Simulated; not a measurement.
Consider the substitution at a C–O bond: `NBOCN` + `N#CO` → `N#COCN` + `NBO`.

Program: an electronic-structure code. Geometries: PBE0-D4/def2-TZVP. ΔE: electronic, gas phase. CCSD(T)/CBS adds triple-zeta CCSD(T) − MP2 to the extrapolated MP2 energy (def2 sets, frozen cores). This one scheme is used for every species. Functionals use def2-TZVPP. One conformer a species, not always the lowest.

Task: Is it downhill or uphill in electronic energy at CCSD(T)/CBS, and by how much? (Estimate.)

Result: Computed: Downhill: ΔE = -0.34 eV.

Task: What do these levels give: PBE-D4, B97M-V, r2SCAN0-D4, CAM-B3LYP-D4, PBE-QIDH, PBE0, r2SCANh, BHLYP, CAM-B3LYP, LC-ωPBE, CCSD/def2-SVP, SCS-MP2/def2-QZVPP? (Estimate.)

Result: The calculation gave: PBE-D4 -0.41, B97M-V -0.38, r2SCAN0-D4 -0.38, CAM-B3LYP-D4 -0.37, PBE-QIDH -0.36, PBE0 -0.38, r2SCANh -0.41, BHLYP -0.37, CAM-B3LYP -0.39, LC-ωPBE -0.35, CCSD/def2-SVP -0.29, SCS-MP2/def2-QZVPP -0.36 eV.

Largest T1 diagnostic among the species: 0.014.

From r2SCAN to r2SCAN0 (25 % exact exchange), in def2-TZVPP and without D4, ΔE moves by +0.04 eV. Leaving LDA and LC-ωPBE aside and taking each functional with its dispersion term where it has one, the values, not all of them listed here, spread over 0.07 eV, from BLYP-D4 to ωB97M-V. LDA lies +0.04 eV from PBE without D4.

Wall-clock times of runs on species here (4 to 12 atoms): BLYP-D4/def2-TZVPP single point (4 runs), 1.1 to 3.9 s each; PBE0-D4/def2-TZVP vibrational analysis (4 runs), 22 s to 4.3 min each. They ran on 2 to 4 threads of AMD EPYC or AMD EPYC 7R13 (where recorded). Some hosts were shared, and the program was a development build.
